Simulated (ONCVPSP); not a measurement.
**Cutoff test, protactinium (Pa), ONCV**

* Element: Pa (Z = 91)
* Generator: ONCVPSP 4.0.1
* Type: optimised norm-conserving Vanderbilt (ONCV)
* Functional: Wu-Cohen
* Relativity: fully relativistic
* Frozen core: [Xe] 4f14 5d10
* Valence charge: 13
* Reference configuration: 5f2 6s2 6p6 6d1.5 7s1.5
* Partial waves: 6s+7s: rc 2.60 bohr, ncon 4, nbas 7, qcut 4.2 1/bohr, 2 projectors; 6p: rc 2.20 bohr, ncon 4, nbas 9, qcut 3.4 1/bohr, 2 projectors, debl 3.5 Ha; 6d: rc 3.80 bohr, ncon 4, nbas 8, qcut 4.5 1/bohr, 2 projectors, debl 0.7 Ha; 5f: rc 1.55 bohr, ncon 3, nbas 7, qcut 11.6 1/bohr, 2 projectors, debl 2.1 Ha
* Local potential: polynomial inside 1.25 bohr (lpopt 5, dvloc0 0 Ha)
* Core correction: Teter function, fcfact 3.5, rcfact 1.75

Open shells are filled in proportion to 2j + 1.

Problem. For each optimised wave give the share of its norm inside rc, the residual kinetic energy above qcut (Ha) and the cutoffs (Ha) for errors of 10, 1, 0.1 and 0.01 mHa per electron.

Solution.

```tsv
wave	norm inside rc	residual KE	10 mHa	1 mHa	0.1 mHa	0.01 mHa
6s	0.975	2.9e-05	3.5	6.5	8.1	15.7
7s	0.105	7.1e-05	2.3	6.5	8.8	20.3
6p j=3/2	0.697	3.4e-03	3.1	21.5	54.1	66.8
p projector 2 j=3/2	0.101	2.5e-02	7.8	36.5	68.1	76.3
6p j=1/2	0.828	8.0e-04	4.0	5.8	49.0	59.0
p projector 2 j=1/2	0.125	1.0e-02	6.0	27.6	67.7	76.5
6d j=5/2	0.657	7.9e-10	3.1	4.5	5.8	6.8
d projector 2 j=5/2	0.184	4.7e-09	3.4	4.7	5.9	6.9
6d j=3/2	0.712	1.1e-09	3.4	4.8	6.2	7.2
d projector 2 j=3/2	0.189	7.9e-09	3.6	5.0	6.3	7.3
5f j=7/2	0.551	9.2e-07	36.2	44.9	51.8	57.5
f projector 2 j=7/2	0.083	1.2e-07	35.2	44.8	52.4	58.3
5f j=5/2	0.580	2.7e-07	36.9	45.4	52.3	57.7
f projector 2 j=5/2	0.082	1.4e-07	35.7	45.2	52.8	58.6
```

The occupied waves need 45 Ha and 54 Ha for 1 and 0.1 mHa. Note: ghosts flagged at negative energy: s at -142.3 eV; GHOST(+) flagged for d5/2 at 38.9 eV, d3/2 at 48.9 eV, p1/2 at 53.8 eV. A true bound ghost makes a file unfit for plane-wave use. 2 of 4 tests not solved or not reliable.

Cost: the ONCVPSP run behind this took 11 s on one thread (processor not recorded).
